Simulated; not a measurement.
Molecular dynamics of Si17H6Cl4

The input (input.yaml):

```yaml
accuracy: low
crystal:
  lattice:
    - [7.67918, 0.0, 0.0]
    - [3.83959, 6.650365, 0.0]
    - [0.0, 0.0, 21.868765]
  atoms:
    - { symbol: H, position: [0.1666667, 0.1666667, 0.0457273] }
    - { symbol: H, position: [0.6666667, 0.1666667, 0.0457273] }
    - { symbol: H, position: [0.1666667, 0.6666667, 0.0457273] }
    - { symbol: H, position: [0.6666667, 0.6666667, 0.0457273] }
    - { symbol: Si, position: [0.1666667, 0.1666667, 0.1143183] }
    - { symbol: Si, position: [0.6666667, 0.1666667, 0.1143183] }
    - { symbol: Si, position: [0.1666667, 0.6666667, 0.1143183] }
    - { symbol: Si, position: [0.6666667, 0.6666667, 0.1143183] }
    - { symbol: Si, position: [-0.1666667, 0.3333333, 0.1501572] }
    - { symbol: Si, position: [0.3333333, 0.3333333, 0.1501572] }
    - { symbol: Si, position: [-0.1666667, 0.8333333, 0.1501572] }
    - { symbol: Si, position: [0.3333333, 0.8333333, 0.1501572] }
    - { symbol: Si, position: [-0.1666667, 0.3333333, 0.257674] }
    - { symbol: Si, position: [0.3333333, 0.3333333, 0.257674] }
    - { symbol: Si, position: [-0.1666667, 0.8333333, 0.257674] }
    - { symbol: Si, position: [0.3333333, 0.8333333, 0.257674] }
    - { symbol: Si, position: [0.0, 0.0, 0.2935129] }
    - { symbol: Si, position: [0.5, 0.0, 0.2935129] }
    - { symbol: Si, position: [0.0, 0.5, 0.2935129] }
    - { symbol: Si, position: [0.5, 0.5, 0.2935129] }
    - { symbol: H, position: [0.0, 0.5, 0.3598175] }
    - { symbol: H, position: [0.5, 0.5, 0.3598175] }
    - { symbol: Si, position: [-0.0013602, 0.503621, 0.5371806] }
    - { symbol: Cl, position: [-0.2774257, 0.7077766, 0.5064217] }
    - { symbol: Cl, position: [0.0704568, 0.2278048, 0.5064217] }
    - { symbol: Cl, position: [0.2025954, 0.5754981, 0.5064217] }
    - { symbol: Cl, position: [-0.0013602, 0.503621, 0.6295498] }
basis:
  ecutwfc: 420.0
kpoints:
  mp_grid: { grid: [2, 2, 1] }
hamiltonian:
  xc: pbe
  pseudopotentials: { kind: paw, paw: { folder: soft_1 } }
scf:
  occupations: { method: fermi_dirac, width: 0.05 }
  lower_state_search: "off"
md:
  timestep: 0.5
  n_steps: 480
  ensemble: nve
  initial_velocities: zero
  seed: 121527
  initial_site_velocities:
    - { site: 22, velocity: [0.001153, 0.0, -0.003167] }
    - { site: 23, velocity: [0.001153, 0.0, -0.003167] }
    - { site: 24, velocity: [0.001153, 0.0, -0.003167] }
    - { site: 25, velocity: [0.001153, 0.0, -0.003167] }
    - { site: 26, velocity: [0.001153, 0.0, -0.003167] }
  constraints: [{ sites: [0, 1, 2, 3, 4, 5, 6, 7] }]
```

Run as:

```bash
$ dft run input.yaml --threads 2 --pin off --max-ram 5120MiB --backend cpu --events-out ev --progress --plain --runs-dir out
```

It starts from an unrelaxed structure (largest force component 1.04 eV/Å).

Output, in part (step lines):

```
md step     0: t =     0.00 fs  T =    40.7 K  F+E_penalty+E_count = -15224.06391481 eV  E_kin = 0.100004 eV  conserved = -15223.96391130 eV  (19 SCF iters)
md step     1: t =     0.50 fs  T =    41.6 K  F+E_penalty+E_count = -15224.06616048 eV  E_kin = 0.102222 eV  conserved = -15223.96393817 eV  (5 SCF iters)
md step     2: t =     1.00 fs  T =    44.2 K  F+E_penalty+E_count = -15224.07245381 eV  E_kin = 0.108442 eV  conserved = -15223.96401217 eV  (6 SCF iters)
md step     3: t =     1.50 fs  T =    47.8 K  F+E_penalty+E_count = -15224.08162694 eV  E_kin = 0.117511 eV  conserved = -15223.96411574 eV  (7 SCF iters)
md step     4: t =     2.00 fs  T =    52.0 K  F+E_penalty+E_count = -15224.09203621 eV  E_kin = 0.127810 eV  conserved = -15223.96422579 eV  (7 SCF iters)
md step     5: t =     2.50 fs  T =    56.0 K  F+E_penalty+E_count = -15224.10191837 eV  E_kin = 0.137598 eV  conserved = -15223.96432042 eV  (3 SCF iters)
md step     6: t =     3.00 fs  T =    59.2 K  F+E_penalty+E_count = -15224.10973663 eV  E_kin = 0.145353 eV  conserved = -15223.96438347 eV  (2 SCF iters)
md step     7: t =     3.50 fs  T =    61.1 K  F+E_penalty+E_count = -15224.11443767 eV  E_kin = 0.150030 eV  conserved = -15223.96440721 eV  (3 SCF iters)
[... lines left out ...]
md step   480: t =   240.00 fs  T =    67.2 K  F+E_penalty+E_count = -15224.12939676 eV  E_kin = 0.165029 eV  conserved = -15223.96436770 eV  (10 SCF iters)
```

The steps, from the saved trajectory:

| time (fs) | T (K) | potential energy less start (eV) | conserved less start (meV/atom) |
| --- | --- | --- | --- |
| 0 | 41 | 0.000 | 0.00 |
| 8 | 48 | -0.018 | 0.00 |
| 16 | 62 | -0.052 | 0.00 |
| 24 | 66 | -0.062 | 0.00 |
| 32 | 60 | -0.046 | 0.00 |
| 40 | 55 | -0.034 | 0.00 |
| 48 | 60 | -0.048 | 0.00 |
| 56 | 70 | -0.071 | 0.00 |
| 64 | 72 | -0.077 | 0.00 |
| 72 | 64 | -0.058 | 0.00 |
| 80 | 59 | -0.044 | 0.00 |
| 88 | 59 | -0.046 | 0.00 |
| 96 | 64 | -0.058 | -0.01 |
| 104 | 62 | -0.052 | -0.01 |
| 112 | 59 | -0.046 | -0.01 |
| 120 | 57 | -0.040 | -0.01 |
| 128 | 63 | -0.054 | -0.01 |
| 136 | 66 | -0.062 | -0.01 |
| 144 | 69 | -0.071 | -0.01 |
| 152 | 65 | -0.060 | -0.01 |
| 160 | 65 | -0.060 | -0.01 |
| 168 | 64 | -0.057 | -0.01 |
| 176 | 70 | -0.073 | -0.02 |
| 184 | 73 | -0.078 | -0.01 |
| 192 | 74 | -0.083 | -0.02 |
| 200 | 67 | -0.065 | -0.01 |
| 208 | 63 | -0.055 | -0.02 |
| 216 | 62 | -0.053 | -0.02 |
| 224 | 70 | -0.071 | -0.02 |
| 232 | 73 | -0.079 | -0.02 |
| 240 | 67 | -0.065 | -0.02 |

The run went to its last step. The conserved energy stayed within 0.019 meV per atom of its start (net change -0.017 meV per atom), so the integration is sound. A run of 0.24 ps of so small a system gives no equilibrium averages. Limits of this set-up: coarse k mesh, slab without dipole correction, no dispersion correction for a molecule that may bind weakly, low accuracy level.

Mean squared displacements from the first frame to the last: H 0.00 Å², Si 0.04 Å², Cl 0.59 Å².

Last frame:

```xyz
27
Lattice="7.6792 0.0000 0.0000 3.8396 6.6504 0.0000 0.0000 0.0000 21.8688" Properties=species:S:1:pos:R:3
H 1.920 1.108 1.000
H 5.759 1.108 1.000
H 3.840 4.434 1.000
H 7.679 4.434 1.000
Si 1.920 1.108 2.500
Si 5.759 1.108 2.500
Si 3.840 4.434 2.500
Si 7.679 4.434 2.500
Si 0.000 2.211 3.263
Si 3.841 2.212 3.266
Si 1.921 5.549 3.302
Si 5.758 5.548 3.305
Si 0.003 2.145 5.634
Si 3.847 2.134 5.636
Si 1.911 5.454 5.668
Si 5.774 5.451 5.675
Si 0.002 -0.079 6.321
Si 3.842 -0.072 6.387
Si 1.928 3.227 6.382
Si 5.764 3.224 6.403
H 1.922 3.251 7.899
H 5.780 3.237 7.889
Si 2.190 3.350 11.023
Cl 0.852 4.719 10.353
Cl 1.681 1.504 10.355
Cl 4.043 3.830 10.357
Cl 2.187 3.348 13.047
```

Time of the run: 52 min on 2 threads of Arm Neoverse V1, on a shared host, peak memory 1.7 GiB.
